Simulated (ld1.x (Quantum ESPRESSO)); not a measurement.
Scattering properties, TM potential for calcium (Ca)

calcium, norm-conserving Troullier–Martins (Kleinman–Bylander form), made with ld1.x (Quantum ESPRESSO) 7.5 (revPBE, scalar-relativistic). Core [Ne], reference 3s2 3p6 3d0 4s2 4p0. Waves: 3p (bound): rc 1.70 bohr; 3d (bound, empty): rc 1.95 bohr; 3s (bound): rc 1.20 bohr. Local part: the s channel. Core correction: none.

Occupied shells without a wave of their own: 4s. They enter only through the test configuration that unscreens the potential.

The phase is arctan(r·u′/u) with u = r·R(r), unwrapped; energies in Ry, scanned from -5 to 5 Ry. A pole is an energy at which the radial function vanishes at the test radius. The pseudo phase is shifted by a multiple of π to meet the all-electron one at the reference energy, and phase errors are pseudo minus all-electron; the curves can meet again beyond the range given. Levels narrower than the energy grid can be missing from the lists of poles.

```json
{"channel": "s", "radius (bohr)": "2.14", "reference energy (Ry)": "-3.47", "poles, all-electron": "-3.14", "poles, pseudo": "-3.14", "unbroken range about the reference energy with phases within 0.05 rad": "below 1.0", "phase error 1 Ry above the reference energy (rad)": "-0.001"}
{"channel": "p", "radius (bohr)": "2.14", "reference energy (Ry)": "-2.06", "poles, all-electron": "-1.57", "poles, pseudo": "-1.57", "unbroken range about the reference energy with phases within 0.05 rad": "below 1.9", "phase error 1 Ry above the reference energy (rad)": "-0.001"}
{"channel": "d", "radius (bohr)": "2.14", "reference energy (Ry)": "-0.14", "poles, all-electron": "0.83", "poles, pseudo": "0.84", "unbroken range about the reference energy with phases within 0.05 rad": "below 2.7", "phase error 1 Ry above the reference energy (rad)": "+0.005"}
```

Phases in the s channel:

| E (Ry) | all-electron | pseudo |
| --- | --- | --- |
| -5.00 | 1.269 | 1.268 |
| -4.74 | 1.238 | 1.237 |
| -4.48 | 1.189 | 1.188 |
| -4.22 | 1.098 | 1.097 |
| -3.96 | 0.860 | 0.859 |
| -3.70 | -0.249 | -0.251 |
| -3.44 | -1.321 | -1.321 |
| -3.18 | -1.554 | -1.554 |
| -2.92 | -1.646 | -1.646 |
| -2.66 | -1.699 | -1.699 |
| -2.40 | -1.736 | -1.736 |
| -2.14 | -1.766 | -1.767 |
| -1.88 | -1.792 | -1.794 |
| -1.62 | -1.818 | -1.819 |
| -1.36 | -1.844 | -1.846 |
| -1.10 | -1.872 | -1.875 |
| -0.84 | -1.903 | -1.906 |
| -0.58 | -1.939 | -1.943 |
| -0.32 | -1.981 | -1.987 |
| -0.06 | -2.033 | -2.042 |
| 0.20 | -2.099 | -2.112 |
| 0.46 | -2.186 | -2.206 |
| 0.72 | -2.304 | -2.336 |
| 0.98 | -2.472 | -2.523 |
| 1.24 | -2.712 | -2.792 |
| 1.50 | -3.035 | -3.145 |
| 1.76 | -3.401 | -3.520 |
| 2.02 | -3.728 | -3.830 |
| 2.28 | -3.973 | -4.052 |
| 2.54 | -4.144 | -4.205 |
| 2.80 | -4.265 | -4.313 |
| 3.06 | -4.353 | -4.392 |
| 3.32 | -4.418 | -4.452 |
| 3.58 | -4.470 | -4.500 |
| 3.84 | -4.511 | -4.537 |
| 4.10 | -4.544 | -4.569 |
| 4.36 | -4.572 | -4.596 |
| 4.62 | -4.596 | -4.619 |
| 4.88 | -4.617 | -4.639 |

Time and hardware: the calculation behind this took 1.1 s (wall time) on one thread (processor not recorded).
